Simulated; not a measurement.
Results of a calculation; reference values are marked as such.
Correlation energies from several functionals, in hartree. Species: La3+ [Xe]; Cm3+ [Rn] 5f7; Mc [Rn] 5f14 6d10 7s2 7p3; Ni16+ [Ne] 3s2. Level of theory: non-relativistic Kohn-Sham, exchange-only B88, spin-polarised, spherical densities, point nucleus (a radial shooting solver on a logarithmic mesh with Libxc functionals). Every spin shell is full or empty, so the densities are truly spherical. Functionals are evaluated on that one density, not self-consistently.

| functional | La3+ | Cm3+ | Mc | Ni16+ |
|---|---|---|---|---|
| PW92 | -5.3504 | -10.021 | -12.515 | -1.2644 |
| VWN5 | -5.3732 | -10.061 | -12.562 | -1.2699 |
| PZ | -5.3513 | -10.025 | -12.532 | -1.2651 |
| Wigner | -2.9081 | -4.9809 | -6.1762 | -0.65582 |
| Chachiyo | -5.2838 | -9.9110 | -12.392 | -1.2504 |
| PBE | -3.0002 | -5.9733 | -7.6150 | -0.48587 |
| PBEsol | -3.3890 | -6.6620 | -8.4574 | -0.58353 |
| P86 | -3.4042 | -6.6933 | -8.5129 | -0.63700 |
| OP (B88) | -2.7415 | -5.0621 | -6.3036 | -0.56507 |
| revTPSS | -3.0348 | -6.0133 | -7.6597 | -0.49938 |
| r2SCAN | -3.0102 | -6.0351 | -7.6688 | -0.50634 |
| B95 | -3.7023 | -7.4812 | -9.5371 | -0.69030 |
| Tao-Mo | -2.9040 | -5.8593 | -7.4816 | -0.44780 |

Timing: 4 timed runs behind this took 0.09 to 0.34 s of wall time each, on one thread (processor not recorded).
